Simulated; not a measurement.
## Cost against result

Saddle point of CH$_{10}$AsNSi, singlet (CH₇NSi ([CH3][NH][SiH3]) + AsH₃ → SiAsH₅ ([SiH3][AsH2]) + CH₅N ([CH3][NH2]); bonds formed: Si1–As8, N2–H7; bonds broken: Si1–N2, H7–As8), PBE0-D4/def2-TZVP structure:

| atom | x (Å) | y (Å) | z (Å) |
| --- | --- | --- | --- |
| Si1 | -0.0903 | 0.0324 | 1.5883 |
| N2 | 0.5440 | -0.5898 | -0.0329 |
| C3 | -0.4241 | -1.3802 | -0.8113 |
| H4 | 0.8787 | 0.9385 | 2.2259 |
| H5 | -1.4963 | 0.4562 | 1.4890 |
| H6 | -0.0630 | -1.2715 | 2.3273 |
| H7 | 0.6321 | 0.4218 | -0.4722 |
| As8 | 0.0021 | 2.4926 | -0.4389 |
| H9 | 1.4398 | -1.0677 | 0.0562 |
| H10 | -1.2438 | -0.7122 | -1.0827 |
| H11 | -0.8066 | -2.2154 | -0.2244 |
| H12 | 0.0420 | -1.7538 | -1.7221 |
| H13 | -0.7469 | 2.0872 | -1.7104 |
| H14 | 1.3320 | 2.5620 | -1.1918 |

Barriers are electronic and count from the start structure reached by relaxing down the imaginary mode.

Basis: as named in each row; cores frozen in the correlated methods. Filled d shells of the heavier atoms are correlated. The def2 sets are not built for correlating such inner shells, so the correlated values are less sure here. B3LYP uses VWN-RPA correlation. Extrapolation: Hartree–Fock as exp(−7.88 √X), correlation as X^−2.97.

Times are rough, for one single point on 8 threads of a shared host (Arm Neoverse V1).

The estimate by CCSD(T) at an estimated basis limit (MP2 extrapolated from triple and quadruple zeta, plus CCSD(T) − MP2 in triple zeta) is 1.261 eV.

```
      method       basis  time (s)  barrier (eV)  method less estimate
          HF      STO-3G   under 1         2.982                 1.721
      PBE-D4      STO-3G   under 1         1.918                 0.657
       SPW92    def2-SVP   under 1         0.761                -0.500
    B3LYP-D4       6-31G   under 1         0.881                -0.380
      PBE-D4    def2-SVP   under 1         1.031                -0.230
     PBE0-D4    def2-SVP         1         1.144                -0.117
       SPW92  def2-TZVPP         1         0.777                -0.485
      PBE-D4  def2-TZVPP         2         1.023                -0.239
     BLYP-D4  def2-TZVPP         2         1.197                -0.064
    B3LYP-D4  def2-TZVPP         2         1.282                 0.020
    BHLYP-D4  def2-TZVPP         2         1.408                 0.146
CAM-B3LYP-D4  def2-TZVPP         3         1.380                 0.119
     PBE0-D4  def2-TZVPP         3         1.132                -0.129
   r2SCAN-D4  def2-TZVPP         3         1.164                -0.097
  r2SCAN0-D4  def2-TZVPP         4         1.215                -0.047
     wB97M-V    def2-SVP         4         1.287                 0.025
  RPA on PBE  def2-TZVPP         5         1.445                 0.184
      B2PLYP  def2-TZVPP         5         1.352                 0.090
    PBE-QIDH  def2-TZVPP         5         1.238                -0.023
     wB97X-V  def2-TZVPP         6         1.379                 0.118
      B97M-V  def2-TZVPP         8         1.429                 0.168
     CCSD(T)    def2-SVP         8         1.485                 0.224
     wB97M-V  def2-TZVPP         8         1.294                 0.032
         MP2  def2-QZVPP        24         1.223                -0.038
     CCSD(T)  def2-TZVPP       240         1.353                 0.092
```

All methods are single points on the PBE0-D4 structures.

No T1 diagnostic of these runs exceeds 0.012.

Labels in which every atom is bracketed show which atoms are joined, not bond orders.
